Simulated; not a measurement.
```yaml
crystal:
  periodic: [false, false, false]
  atoms:
    - {symbol: C, position_ang: [-0.748323, 0.935769, -1.864786]}
    - {symbol: Zr, position_ang: [0.000070, 0.000017, -0.000064]}
    - {symbol: C, position_ang: [2.205454, 0.200874, 0.093565]}
    - {symbol: C, position_ang: [-0.548340, -2.147532, 0.020378]}
    - {symbol: C, position_ang: [-0.908740, 1.010897, 1.750769]}
    - {symbol: H, position_ang: [-1.456575, 1.745299, -1.647789]}
    - {symbol: H, position_ang: [0.072787, 1.363042, -2.454064]}
    - {symbol: H, position_ang: [-1.265355, 0.204293, -2.498549]}
    - {symbol: H, position_ang: [2.692972, -0.780600, 0.149552]}
    - {symbol: H, position_ang: [2.516398, 0.775974, 0.974867]}
    - {symbol: H, position_ang: [2.597190, 0.715370, -0.792963]}
    - {symbol: H, position_ang: [-1.174584, -2.391157, 0.887798]}
    - {symbol: H, position_ang: [0.342887, -2.785980, 0.065445]}
    - {symbol: H, position_ang: [-1.109032, -2.424432, -0.881230]}
    - {symbol: H, position_ang: [-1.579699, 1.821267, 1.439271]}
    - {symbol: H, position_ang: [-1.495921, 0.308918, 2.356087]}
    - {symbol: H, position_ang: [-0.141189, 1.448000, 2.401724]}
basis:
  gaussian: {orbitals: def2-SVP}
hamiltonian: {xc: {name: HF}}
scf: {lower_state_search: light}
```

```sh
$ dft run in.yaml --threads 2 --pin off --events-out ev --progress --plain --max-ram 22528MiB --backend cpu
```

It prints (some lines left out):

```
Functional definition: HF
  name "HF"
  cite "Fock, Z. Phys. 61, 126 (1930) doi:10.1007/BF01340294"
  parent pbe
  exchange = exact_x
  correlation = 0
1898 factors; their error is unknown
mean field evaluation 1: about -5567.5920 eV, gradient 4.8e1 eV
mean field evaluation 2: about -5572.5219 eV, gradient 2.2e1 eV
mean field evaluation 4: about -5573.8030 eV, gradient 1.1e0 eV
mean field evaluation 8: about -5573.9896 eV, gradient 3.3e-1 eV
mean field -5573.98975052 eV, -204.8403451456 hartree, gradient 9.2e-6 eV, S^2 0.000000; 0 other end points of the search recorded, 0 dependent functions left out
reference -5573.98975052 eV, -204.8403451456 hartree; 24, 24 occupied and 123, 123 virtual orbitals, 1898 factors
Total energy: -5573.98975052 eV, -204.8403451456 hartree
```

Run time 0.96 s (2 threads of an AMD EPYC 7R13 on a shared host); peak host memory 0.32 GiB.
